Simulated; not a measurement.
The numbers below are computed, except where a source is named.
The fermium ion Fm8+, 92 electrons, occupied as [Rn] 5f6.

Level of theory: Dirac Kohn-Sham, PBE, spin-unpolarised, spherical densities, finite nucleus; open shells fill j = l - 1/2 first; Fermi nuclear charge, rms radius 5.89 fm (estimated from 0.836 A^(1/3) + 0.57 fm) (a radial shooting solver on a logarithmic mesh with Libxc functionals).

Energy parts (hartree):
| part | energy |
|---|---|
| total | -34865.1876 |
| kinetic | 44880.3544 |
| electron-nucleus | -91584.9677 |
| Hartree | 12394.8290 |
| exchange-correlation | -555.4033 |

Orbitals (lengths in bohr, moments of r in powers of bohr; r(90%) holds 90 % of the orbital's charge):
orbital,occ.,eigenvalue (hartree),r(90%),<r^4>
1s1/2,2,-5228.331,0.0225,1.242e-07
2s1/2,2,-1012.850,0.0789,0.00001609
2p1/2,2,-981.2290,0.0677,8.906e-06
2p3/2,4,-766.4085,0.0828,0.00001968
3s1/2,2,-266.0105,0.192,0.0005712
3p1/2,2,-251.1948,0.184,0.0004749
3p3/2,4,-200.6275,0.212,0.0008436
3d3/2,4,-177.2692,0.188,0.0005221
3d5/2,6,-167.5542,0.196,0.0006114
4s1/2,2,-74.56042,0.400,0.01111
4p1/2,2,-67.63896,0.400,0.01104
4p3/2,4,-53.90055,0.454,0.01835
4d3/2,4,-42.96173,0.456,0.01832
4d5/2,6,-40.52165,0.471,0.02094
4f5/2,6,-26.11796,0.464,0.01941
4f7/2,8,-25.43944,0.471,0.02068
5s1/2,2,-20.88024,0.796,0.1780
5p1/2,2,-18.00367,0.825,0.2037
5p3/2,4,-14.39836,0.935,0.3364
5d3/2,4,-10.14726,1.03,0.4907
5d5/2,6,-9.59834,1.07,0.5626
5f5/2,6,-4.78210,1.38,1.548
5f7/2,0,-4.68360,1.41,1.658
6s1/2,2,-6.47924,1.62,3.071
6p1/2,2,-5.49567,1.75,4.105
6p3/2,4,-4.70075,1.97,6.687

The highest occupied level is 6p3/2 at -127.91 eV. The density falls to 0.001 e/bohr^3 at r = 2.78 bohr. Summed over all electrons, <r^2> = 34.30 bohr^2, which gives a Langevin (diamagnetic) susceptibility term of -27.2 x 10^-6 cm^3/mol. The electron density at the nucleus is 1.218e+07 e/bohr^3.

The run behind this took 0.24 s on one thread (processor not recorded).
